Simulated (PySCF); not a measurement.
# `C[C@@H](F)[C@@H](CO)C(F)F`, C$_{5}$H$_{9}$F$_{3}$O

Molfile (atoms numbered from 1):
```
C5H9F3O
     RDKit          3D

 18 17  0  0  0  0  0  0  0  0999 V2000
   -2.0210   -0.6680   -0.1657 C   0  0  0  0  0  0  0  0  0  0  0  0
   -0.9030    0.2353   -0.6522 C   0  0  1  0  0  0  0  0  0  0  0  0
   -1.4363    1.4727   -0.9853 F   0  0  0  0  0  0  0  0  0  0  0  0
    0.1909    0.4748    0.3967 C   0  0  1  0  0  0  0  0  0  0  0  0
    0.8196   -0.8473    0.8877 C   0  0  0  0  0  0  0  0  0  0  0  0
    1.0846   -1.7604   -0.1407 O   0  0  0  0  0  0  0  0  0  0  0  0
    1.2552    1.4081   -0.1816 C   0  0  0  0  0  0  0  0  0  0  0  0
    2.1338    1.7846    0.7784 F   0  0  0  0  0  0  0  0  0  0  0  0
    1.9973    0.7796   -1.1322 F   0  0  0  0  0  0  0  0  0  0  0  0
   -2.8318   -0.6491   -0.8894 H   0  0  0  0  0  0  0  0  0  0  0  0
   -1.6531   -1.6844   -0.0733 H   0  0  0  0  0  0  0  0  0  0  0  0
   -2.4011   -0.3235    0.7927 H   0  0  0  0  0  0  0  0  0  0  0  0
   -0.4653   -0.1579   -1.5780 H   0  0  0  0  0  0  0  0  0  0  0  0
   -0.2449    0.9975    1.2539 H   0  0  0  0  0  0  0  0  0  0  0  0
    1.7286   -0.6109    1.4574 H   0  0  0  0  0  0  0  0  0  0  0  0
    0.1204   -1.3516    1.5577 H   0  0  0  0  0  0  0  0  0  0  0  0
    1.7843   -1.4107   -0.7057 H   0  0  0  0  0  0  0  0  0  0  0  0
    0.8330    2.3175   -0.6320 H   0  0  0  0  0  0  0  0  0  0  0  0
  1  2  1  0
  2  3  1  0
  2  4  1  0
  4  5  1  0
  5  6  1  0
  4  7  1  0
  7  8  1  0
  7  9  1  0
  1 10  1  0
  1 11  1  0
  1 12  1  0
  2 13  1  6
  4 14  1  1
  5 15  1  0
  5 16  1  0
  6 17  1  0
  7 18  1  0
M  END
```

Computed, not measured: GIAO B3LYP/pcSseg-1 magnetisability, rotational g tensor and spin-rotation constants, non-relativistic, gas phase in PySCF. Geometry: GFN2-xTB.

(1) How diamagnetic is it, and how anisotropic?

(2) Split it along the inertial axes a, b, c into diamagnetic and paramagnetic parts about the centre of mass, with the quadrupole moment.

(3) And the rotational g tensor?

## Answers

(1) Isotropic -1299 × 10⁻³⁰ J/T², or -78.2 × 10⁻⁶ cm³/mol; principal values -1392, -1270, -1235 × 10⁻³⁰ J/T², anisotropy 143 × 10⁻³⁰ J/T² (root of half the summed squared differences of the principal values). The susceptibility is in cgs units.

(2) 
```tsv
axis	χ (10⁻⁶ cm³/mol)	diamagnetic (10⁻⁶ cm³/mol)	paramagnetic (10⁻⁶ cm³/mol)	summed x² of all electrons (Å²)	quadrupole Θ (D Å)
a	-74.5	-689.3	614.8	184.7	-0.61
b	-80.0	-988.5	908.4	114.2	-4.77
c	-80.2	-1268.3	1188.1	48.3	+5.38
```
Anisotropies 2χaa − χbb − χcc = +11.2 and 2χbb − χaa − χcc = -5.4 × 10⁻⁶ cm³/mol. Θ is traceless in Buckingham's convention.

(3) 
| axis | rotational constant (GHz) | g | nuclear part | electronic part |
| --- | --- | --- | --- | --- |
| a | 1.9534 | -0.0202 | 0.5440 | -0.5642 |
| b | 1.2875 | -0.0085 | 0.5410 | -0.5495 |
| c | 0.9761 | -0.0091 | 0.5357 | -0.5448 |

Asymmetric top; isotopes 12C, 19F, 1H, 16O; no vibrational averaging.

Timing: the PySCF run behind this (18 atoms in its input) took 44 s of wall time on one thread of Arm Neoverse V1, with a peak memory of 0.88 GiB. The host was shared with other jobs, which can slow a run.
